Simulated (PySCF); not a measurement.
A GIAO shielding run with PySCF 2.14.0 with density-fitted response routines (density fitting, scalar relativity only through the core potential, gas phase) on `C[NH2]->[In]([CH3])([CH3])[CH3]`, C₄H₁₄InN:

```
$ OMP_NUM_THREADS=1 python probes_run.py task.json out

{"job": {"kind": "nmr", "xc": "KT2", "basis": {"default": "pcSseg-1", "In": "def2-TZVP"}, "pop": false}, "charge": 0, "multiplicity": 1}
In    -0.147729     0.318783    -0.823306
N     -0.074294     0.094366     1.581118
C      0.538553    -1.146057     2.042599
H     -1.033435     0.176631     1.915990
H      0.424448     0.907209     1.941657
H      0.563174    -1.244937     3.141242
H     -0.013248    -1.999913     1.625123
H      1.568641    -1.204316     1.663666
C      2.020045     0.269527    -1.113095
H      2.284612     0.580850    -2.135963
H      2.430871    -0.740555    -0.958254
H      2.528882     0.961125    -0.421891
C     -1.188820     2.243696    -0.844119
H     -1.386169     2.559234    -1.880919
H     -0.595197     3.038256    -0.365083
H     -2.162026     2.179111    -0.331416
C     -1.310689    -1.499122    -1.180620
H     -2.166840    -1.568249    -0.489645
H     -0.698249    -2.407062    -1.064559
H     -1.720120    -1.504419    -2.203196
```

Hardware: 1 thread of an Arm Neoverse V2, shared host.

(1) How large is the calculation?

(2) How long does it take, and how much memory does it need?

(3) And these other runs on the same molecule and hardware: GIAO shielding at PBE0/pcSseg-1 (def2-TZVP on In)?

## Answers

(1) 66 electrons, 205 basis functions and 1033 auxiliary functions.

(2) 41 s of wall time, with 15 SCF cycles; peak memory 1 GiB. Times on a shared host scatter by some tens of per cent.

(3) PBE0/pcSseg-1 (def2-TZVP on In): 205 functions, 35 s.
